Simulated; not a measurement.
MMe3 with several metals: gap (eV) at several levels, gas phase, relaxed structures. Core potentials for La, Y in the def2 sets, no spin–orbit coupling. HOMO and LUMO are taken over both spins. A dash marks a value that wasn't run or was left out as unsound. The structures are stationary points that may keep the symmetry of their start.

```
       species    state          geometry  PBE-D4/def2-TZVP  PBE-D4/def2-TZVPD  r2SCAN-D4/def2-TZVP  PBE0-D4/def2-SVP  PBE0-D4/def2-TZVP  PBE0-D4/def2-TZVPD
ScMe3 (C3H9Sc)  singlet  PBE0-D4/def2-SVP              2.63                  –                 3.23              4.95               4.93                   –
TiMe3 (C3H9Ti)  doublet   PBE-D4/def2-SVP              1.22               1.22                 1.98              4.49               4.38                4.37
  YMe3 (C3H9Y)  singlet   PBE-D4/def2-SVP              2.76               2.77                 3.36              4.57               4.59                4.59
LaMe3 (C3H9La)  singlet  PBE0-D4/def2-SVP              2.74               2.75                 3.31              4.49               4.48                4.49
```

Over the 3 species that have every level, the mean is 2.24 at PBE-D4/def2-TZVP, 2.25 at PBE-D4/def2-TZVPD, 2.88 at r2SCAN-D4/def2-TZVP, 4.51 at PBE0-D4/def2-SVP, 4.48 at PBE0-D4/def2-TZVP, 4.48 at PBE0-D4/def2-TZVPD. Orbital gaps grow with the share of exact exchange and aren't one observable across functionals.

Timing: 46 timed runs behind this (inputs of 13 atoms) took 1.4 to 31 s of wall time each (median 5.8 s), on 4 threads of various Arm Neoverse and Intel Xeon processors. Among them: PBE0-D4/def2-SVP single point (4 runs), 1.4 to 5.5 s each; PBE0-D4/def2-SVP relaxation (2 runs), 28 to 29 s each. The times give a sense of scale, and aren't a controlled comparison. The hosts were shared with other jobs. The program was a development build.
